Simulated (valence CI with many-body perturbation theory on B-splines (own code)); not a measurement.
Results of a calculation; reference values are marked as such.
# Hyperfine factors and g values of At63+

Level of theory: valence CI with perturbative core correlation (CI+MBPT): four valence electrons over a frozen Dirac-Fock core [Ar], radial functions for each j: 9 s, 9 p, 10 d, 8 f, 5 g, 3 h, 1 i, with the one-electron correlation potential Σ1 (screened to all orders), the two-electron term Σ2, the three-electron term Σ3, Breit, model QED; selected single and double excitations, second order for the rest (own B-spline code, finite nucleus).

No measured spectrum was set against this ion. As an estimate, large intervals hold to a few tenths of a per cent, small ones and those within an open d or f shell to about a per cent. The list stops below the first excitations out of the core. Only levels of the ground parity were solved; by the run's estimate the other parity begins above the list, which can be wrong where configurations are misplaced.

A/g_I is the dipole constant over the nuclear g factor μ/I (μ in nuclear magnetons, uniformly magnetised nucleus), B/Q the quadrupole constant per barn. Both hold the static response of the core; the bare values leave it out. Large factors of s and p1/2 electrons are usually good to 5 to 10 %; those of open d and f shells near neutrality can be off by tens of per cent, and small factors of p3/2, d and f electrons come from cancelling terms and can be off by a factor of two or in sign, in half-filled shells by more. B is blank for J = 1/2, where it vanishes, and for nearly pure S terms. Energies count from the lowest level. Levels with J = 0 are left out.

Levels are named by their leading jj configuration (3d3/2^4 stands for four electrons in 3d with j = 3/2), which in mixed levels can hold well under half, so a name can repeat and another be missing. Letters in brackets count levels of one name in rising energy.

```csv
Level,E (cm⁻¹),g,A/g_I (MHz),A/g_I bare,B/Q (MHz/b),B/Q bare
(3d3/2^3 3d5/2) J=1,1047200,1.486,-15100,-12700,29300,29400
(3d3/2^3 3d5/2) J=4,1155100,1.046,105000,106000,10500,10100
(3d3/2^3 3d5/2) J=2,1199200,1.166,72900,74000,110000,111000
(3d3/2^3 3d5/2) J=3,1228500,1.087,95800,96500,89900,90400
(3d3/2^2 3d5/2^2) J=2,2173000,1.322,20200,21900,51700,52000
(3d3/2^2 3d5/2^2) J=4 [a],2200200,1.126,84200,85100,-41300,-41900
(3d3/2^2 3d5/2^2) J=3 [a],2222900,1.186,64500,65600,17800,17900
(3d3/2^2 3d5/2^2) J=5,2248500,1.075,94700,95300,84700,85100
(3d3/2^2 3d5/2^2) J=6,2271900,1.057,101000,102000,109000,109000
(3d3/2^2 3d5/2^2) J=1,2313200,1.026,116000,117000,19600,19700
(3d3/2^2 3d5/2^2) J=3 [b],2330400,1.036,111000,111000,16200,16300
(3d3/2^2 3d5/2^2) J=4 [b],2337000,1.023,109000,109000,-23700,-23700
```

The calculation behind this needed 96 s (wall time) on one thread of AMD EPYC 7B13 (Zen 3). The host was shared with other jobs, which can slow a run.
